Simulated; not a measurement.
The numbers below are computed, except where a source is named.
Orbital eigenvalues (eV) of neutral radium, [Rn] 7s2, at several levels of relativity; Dirac values are averaged over j with weights 2j + 1. Spin-unpolarised spherical Kohn-Sham, PBE, point nucleus unless stated (finite: rms radius 5.7211 fm), a radial shooting solver on a logarithmic mesh with Libxc functionals. A level marked "c x" has the speed of light scaled by that factor.

shell	non-rel.	scalar-rel.	Dirac	Dirac, c x 1.5	change of magnitude, last against first (%)
3p	-3623.0	-3902.9	-3945.8	-3750.9	+3.53
3d	-3137.7	-3117.7	-3107.4	-3127.2	-0.34
4s	-940.84	-1165.9	-1161.5	-1023.8	+8.82
4p	-823.16	-888.21	-899.41	-853.07	+3.63
4d	-604.54	-592.31	-590.08	-599.03	-0.91
4f	-303.98	-272.50	-271.06	-290.03	-4.59
5s	-194.49	-242.45	-241.30	-211.91	+8.96
5p	-151.06	-159.62	-162.06	-155.28	+2.79
5d	-76.714	-69.202	-68.754	-73.475	-4.22
6s	-28.480	-34.966	-34.737	-30.744	+7.95
6p	-17.191	-16.579	-16.965	-17.063	-0.74
7s	-2.9922	-3.2817	-3.2811	-3.0945	+3.42

Time and hardware: 4 timed runs behind this took 0.12 to 0.19 s of wall time each, on one thread (processor not recorded).
